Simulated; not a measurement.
Reactions of `[AlH2][SeH]`.

Program: an electronic-structure code. Geometries: PBE0-D4/def2-TZVP. ΔE: electronic, gas phase. CBS: MP2 limit from def2 TZ/QZ plus the TZ coupled-cluster correction, frozen cores. This one scheme is used for every species. DFT in def2-TZVPP. B3LYP here is the variant with VWN-RPA as its local correlation; programs differ in this. def2 core potentials past Kr. For I, Se outer-core shells are correlated without core-valence functions, which leaves a few kJ/mol of doubt a bond. Scalar relativity is left out up to krypton. One conformer a species, not always the lowest.

```
                                                          reaction  PBE0-D4 (kcal/mol)  B3LYP-D4 (kcal/mol)  CCSD(T)/CBS(def2) (kcal/mol)
                    `[AlH2][SeH]` + `OC=S` → `[AlH2][O]C=S` + H₂Se                -0.2                 -3.8                          -2.2
                 `[AlH2][SeH]` + `C=CF` → `C=C(F)[SeH]` + `[AlH3]`                42.2                 41.1                          43.0
                          `[AlH2][SeH]` + H–F → `[F][AlH2]` + H₂Se               -12.1                -16.0                         -13.8
             `[AlH2][SeH]` + `N=C=CF` → `N=C=C(F)[SeH]` + `[AlH3]`                39.9                 38.8                          41.2
                           `[AlH2][SeH]` + HI → `[AlH2][I]` + H₂Se                -6.9                 -6.7                          -7.3
     `[AlH2][SeH]` + `C=C[SiH2]O` → `O[SiH2]/C=C/[SeH]` + `[AlH3]`                38.5                 37.6                          39.5
       `[AlH2][SeH]` + `C1C[SiH2]1` → `[SeH]C1C[SiH2]1` + `[AlH3]`                42.0                 40.6                          41.3
`[AlH2][SeH]` + `OC[SiH2][SiH3]` → `[AlH2][O]C[SiH2][SiH3]` + H₂Se                -1.0                 -4.8                          -2.6
              `[AlH2][SeH]` + `NC(O)=S` → `NC(=S)[O][AlH2]` + H₂Se                 7.1                  3.1                           4.9
         `[AlH2][SeH]` + `CO[SiH2]F` → `F[SiH2]OC[SeH]` + `[AlH3]`                41.0                 39.7                          41.4
```

Largest T1 diagnostic: 0.018, for `[AlH2][O]C=S`.

Wall times of runs on species here (2 to 14 atoms): PBE0-D4/def2-TZVPP single point (23 runs), 0.15 to 7 s each; B3LYP-D4/def2-TZVPP single point (23 runs), 0.25 to 11 s each; PBE0-D4/def2-TZVP relaxation (23 runs), 0.76 to 77 s each; CCSD(T)/def2-TZVPP single point (23 runs), 0.25 s to 17 min each; PBE0-D4/def2-TZVP vibrational analysis (17 runs), 1.2 s to 4 min each. They ran on 2 to 4 threads of various AMD EPYC, Arm Neoverse and Intel Xeon processors (where recorded). Some hosts were shared with other jobs. The program was a development build.
